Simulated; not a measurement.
Coupled-cluster diagnostics for Si₂O₂⁺.

Geometry of the doublet (PBE0-D4/def2-TZVP):

```
atom   x (Å)   y (Å)   z (Å)
 Si1   0.755   1.536  -1.368
 Si2  -0.167  -0.507   1.028
  O3   0.379   0.646  -0.147
  O4  -0.967  -1.676   0.488
```

Correlated methods freeze 12 core orbitals. Another isomer (doublet) lies 1.28 eV lower at PBE0-D4/def2-TZVP; other spin states weren't run for this one.

(1) Estimate the CCSD(T) correlation energy, the shares of MP2 and (T), T1 and the reference's ⟨S²⟩ for: charge 1, doublet, own geometry in def2-TZVPP; and the rough time on 4 threads of Arm Neoverse V1 on a shared host.

Answers

(1) 
```csv
state,basis,correlation (eV),MP2 share (%),(T) share (%),T1,⟨S²⟩ (pure),wall time
"charge 1, doublet, own geometry",def2-TZVPP,-18.044,93.8,4.6,0.027,0.78 (0.75),29 s
```
Customary marks for T1 are 0.02 (closed shells), 0.045 (open shells) and about 0.05 (3d metals). T1 exceeds 0.02 in 1 of 1 rows and 0.045 in 0; the higher it lies, the less the single-reference result can be trusted.
